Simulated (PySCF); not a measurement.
Cartesian coordinates (Å):
```xyz
1

Br     0.0000     0.0000     0.0000
```
Charge 0, spin multiplicity 2.

Question: Estimate the total energy, dipole moment and highest occupied spin orbital that PySCF with B3LYP-D3(BJ)/def2-TZVP returns for this input.

Answer: 
```yaml
total_energy: -70045.94 eV
dipole_moment: 0.00 D
highest_occupied_spin_orbital: -8.51 eV
```
